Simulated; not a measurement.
Consider the formal exchange of groups at the Al–Cl bond: `[OH][AlH][Cl]` + `CN[SiH3]` → `[OH][AlH][CH2]N[SiH3]` + HCl.

Computed with an electronic-structure code on PBE0-D4/def2-TZVP structures; ΔE is electronic, products minus reactants. CCSD(T)/CBS is the MP2 limit (def2-TZVPP, def2-QZVPP) plus CCSD(T) − MP2 in def2-TZVPP, frozen cores. This one scheme is used for every species. Functionals use def2-TZVPP. One conformer a species, not always the lowest.

```csv
level,ΔE (kJ/mol)
PBE0-D4,175.4
B2PLYP,189.8
```

**Question.** What does CCSD(T)/CBS give? (Best estimate.)

**Answer.** Computed: +181.0 kJ/mol. The listed levels differ from it by -5.6, 8.8 kJ/mol.

Largest T1 diagnostic among the species: 0.012.

From PBE to PBE0 (25 % exact exchange), in def2-TZVPP and without D4, ΔE moves by +6.0 kJ/mol. The D4 term adds −9.5 kJ/mol with B3LYP and −5.4 kJ/mol with PBE0; it sums over pairs of atoms, weighted by their polarisabilities, and B3LYP, whose exchange is more repulsive, gets the larger term. In def2-TZVPP, CCSD(T) changes the Hartree–Fock value by −35.9 kJ/mol (the triples alone add −4.5 kJ/mol) and MP2 changes it by −31.2 kJ/mol.

B3LYP here is the variant with VWN-RPA as its local correlation; programs differ in this.

CCSD(T)/CBS has its own doubt, a few kJ/mol and more with outer-core shells, so smaller differences from it don't rank the levels.

Wall times of runs on species here (2 to 13 atoms): PBE0-D4/def2-TZVPP single point (4 runs), 0.2 to 5.5 s each on 2 to 4 threads; CCSD(T)/def2-QZVPP single point (2 runs), 0.95 s to 3.2 min each on 2 threads. The processor was Arm Neoverse V1 (where recorded). Some hosts were shared with other jobs. The program was a development build.
